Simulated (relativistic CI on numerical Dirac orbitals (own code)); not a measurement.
Calculated levels, Lr28+

These numbers are calculated, not measured: Dirac-Coulomb-Breit CI, orbitals from a KLI potential per configuration, QED by a radiative potential, unscaled Slater integrals (own radial code, finite nucleus).

CI space (outside the closed core [Kr] 4d10): 4f14 5s2 5p6 5d7, 4f14 5s2 5p6 5d6 5f, 4f14 5s2 5p5 5d8, 4f14 5s2 5p6 5d6 6s, 4f14 5s2 5p6 5d6 5g, 4f14 5s2 5p5 5d7 5f, 4f14 5s 5p6 5d8, 4f14 5s2 5p6 5d6 6p, 4f14 5s2 5p6 5d5 5f 6s, 4f14 5s2 5p5 5d7 5g, 4f14 5s 5p6 5d7 5f, 4f14 5s2 5p6 5d5 6s 6p, 4f14 5s2 5p6 5d6 6d, 4f14 5s2 5p5 5d7 6s, 4f14 5s2 5p6 5d6 7s, 4f13 5s2 5p6 5d8, 4f14 5s2 5p6 5d5 6s2, 4f14 5s2 5p6 5d4 5f 6s2, 4f14 5s2 5p6 5d4 5g 6s2, 4f14 5s2 5p5 5d5 5f 6s2, 4f14 5p6 5d9, 4f14 5p5 5d10, 4f14 5p5 5d9 5f, 4f14 5p6 5d8 6s, 4f14 5p5 5d9 6s, 4f14 5p5 5d8 5f 6s. Double excitations out of closed p, d and f shells are left out; levels of such configurations are missing from the list, as are those of other unlisted configurations, and high levels can miss mixing partners. These lack a partner that the ground configuration has and come out too high: 4f14 5s2 5p5 5d7 5g, 4f13 5s2 5p6 5d8.

The lowest level is 4f14 5s2 5p6 5d7 4F_9/2, with 57 % of that term; Hund's rules for 4f14 5s2 5p6 5d7 give 4F with J = 9/2, in agreement.

```
No.     Configuration  Term     J  E (cm⁻¹)   %          Next component (%)
  1  4f14 5s2 5p6 5d7    4F   9/2         0  57                       36 2G
  2  4f14 5s2 5p6 5d7    2P   3/2     28867  49                       28 2D
  3  4f14 5s2 5p6 5d7    2D   5/2     48750  49                       24 4P
  4  4f14 5s2 5p6 5d7    4F   7/2    168165  84                       14 2G
  5  4f14 5s2 5p6 5d7    4F   9/2    184627  37                       37 2H
  6  4f14 5s2 5p6 5d7    4P   3/2    191053  37                       30 4F
  7  4f14 5s2 5p6 5d7    4P   5/2    194173  57                       21 4F
  8  4f14 5s2 5p6 5d7    4P   1/2    199161  51                       49 2P
  9  4f14 5s2 5p6 5d7    2H  11/2    203753  99    1 4f14 5s2 5p5 5d7 5f 2H
 10  4f14 5s2 5p6 5d7    2F   7/2    219069  55                       41 2G
 11  4f14 5s2 5p6 5d7    2F   5/2    227440  59                       32 2D
 12  4f14 5s2 5p6 5d7    2D   3/2    273519  87                        6 4F
 13  4f14 5s2 5p6 5d7    4F   5/2    355273  63                       31 2D
 14  4f14 5s2 5p6 5d7    4P   3/2    362910  37                       34 4F
 15  4f14 5s2 5p6 5d7    2H   9/2    375930  56                       37 2G
 16  4f14 5s2 5p6 5d7    2P   1/2    376729  51                       49 4P
 17  4f14 5s2 5p6 5d7    2G   7/2    382206  44                       42 2F
 18  4f14 5s2 5p6 5d7    2D   5/2    439607  68                       21 2F
 19  4f14 5s2 5p6 5d7    2D   3/2    559829  53                       25 4F
 20       5p5 5d8(3F)   4G°  11/2   1270887  86                       9 2H°
 21       5p5 5d8(1D)   2D°   5/2   1281691  50                      16 2F°
 22       5p5 5d8(3F)   4F°   9/2   1281883  43                      25 2G°
 23       5p5 5d8(1D)   2P°   1/2   1293461  37                      23 2S°
 24       5p5 5d8(1D)   2F°   7/2   1296297  47                      38 4D°
 25       5p5 5d8(3F)   4D°   7/2   1305854  19                      16 2F°
 26       5p5 5d8(1D)   2P°   3/2   1321068  20  13 4f14 5s2 5p6 5d6 5f 2P°
 27        5d6(3F) 5f   4G°   9/2   1323515  21                      19 2H°
 28        5d6(3F) 5f   4H°  11/2   1329575  22                      20 4G°
 29        5d6(3F) 5f   4D°   5/2   1335518  17                      17 4F°
 30        5d6(3P) 5f   4D°   3/2   1343739  25                      14 2D°
```

Energies count from the lowest computed level; ° marks odd parity. Percentages are summed over parent terms; the parents shown are those of the largest component, closed shells are left out there.

The mean weight of the leading LS term, summed over parents, in these 30 levels is 49 %, and that of the leading jj configuration (from the same eigenvectors) 90 %, so jj coupling describes them better and the LS labels are nominal.

At this charge energies of transitions that change n are usually good to better than 1 %, and those within a shell (Δn = 0) to a few per cent. Terms inside the open d or f shell come out 10 to 20 % too wide with unscaled integrals.

LS names give the leading component of a level, which can be under half, so a name can repeat, a term be missing and a line seem to break the LS rules.

Timing: the calculation behind this took 14 s (wall time) on one thread of Arm Neoverse V2. The host was shared, so the time is rough.
